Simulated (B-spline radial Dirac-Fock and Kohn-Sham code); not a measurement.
**Form factor and incoherent scattering function of Rn²³⁺**

System: Rn²³⁺, configuration [Kr] 4d10 4f14 5s2 5p1.

Input file task.json (cfg lists n, l and occupation; rrms is the nuclear radius in fm):

```json
{"items": [{
  "Z": 86,
  "q": 23,
  "cfg": [[1, 0, 2], [2, 0, 2], [2, 1, 6], [3, 0, 2], [3, 1, 6], [3, 2, 10], [4, 0, 2], [4, 1, 6], [4, 2, 10], [4, 3, 14], [5, 0, 2], [5, 1, 1]],
  "A": 222,
  "rrms": 5.6915,
  "do": ["scatter"],
  "s": [0.0, 0.06, 0.08, 0.09, 0.11, 0.13, 0.16, 0.19, 0.23, 0.27, 0.33, 0.39, 0.47, 0.56, 0.68, 0.81, 0.98, 1.17, 1.41, 1.69, 2.03, 2.44, 2.93],
  "pz": [0, 0.1, 0.2, 0.3, 0.4, 0.5, 0.6, 0.8, 1.0, 1.2, 1.4, 1.6, 1.8, 2.0, 2.5, 3.0, 4.0, 5.0, 7.0, 10.0, 15.0, 20.0, 30.0, 40.0, 60.0, 100.0],
  "hv_scatter": [1000, 5000, 10000, 20000, 50000, 100000, 200000, 500000]
}]}
```

Launch: `python xray_run.py task.json out`

Level of theory: Dirac-Fock orbitals of the configuration average with a finite nucleus; an atomic code on a B-spline grid. f₀ is the Fourier transform of the spherical electron density, S the Waller-Hartree incoherent function, and s = sin θ/λ. The electron scattering factor follows from the Mott-Bethe formula f_e = 0.023934 Å⁻¹·(Z − f₀)/s².

| s (Å⁻¹) | f₀ | S | f_e (Å) |
| --- | --- | --- | --- |
| 0 | 63.000 | 0.000 | – |
| 0.06 | 62.792 | 0.185 | 154.292 |
| 0.08 | 62.632 | 0.328 | 87.389 |
| 0.09 | 62.535 | 0.414 | 69.335 |
| 0.11 | 62.307 | 0.613 | 46.864 |
| 0.13 | 62.037 | 0.849 | 33.937 |
| 0.16 | 61.551 | 1.265 | 22.858 |
| 0.19 | 60.975 | 1.750 | 16.592 |
| 0.23 | 60.073 | 2.490 | 11.730 |
| 0.27 | 59.032 | 3.316 | 8.854 |
| 0.33 | 57.240 | 4.671 | 6.321 |
| 0.39 | 55.222 | 6.111 | 4.843 |
| 0.47 | 52.276 | 8.077 | 3.654 |
| 0.56 | 48.758 | 10.266 | 2.842 |
| 0.68 | 43.996 | 13.075 | 2.174 |
| 0.81 | 39.049 | 15.964 | 1.713 |
| 0.98 | 33.265 | 19.513 | 1.314 |
| 1.17 | 27.932 | 23.145 | 1.015 |
| 1.41 | 22.868 | 27.216 | 0.760 |
| 1.69 | 18.894 | 31.405 | 0.562 |
| 2.03 | 15.929 | 35.910 | 0.407 |
| 2.44 | 13.662 | 40.469 | 0.291 |
| 2.93 | 11.497 | 44.587 | 0.208 |

f₀ starts at the number of electrons, 63, and has fallen to half at s ≈ 1.04 Å⁻¹. The sum of ⟨r²⟩ over the electrons is 7.846 bohr². For an ion f_e diverges as s goes to zero, because of the net charge.

Values without a named source are computed, but for edge energies of neutral atoms, which are taken from tables.
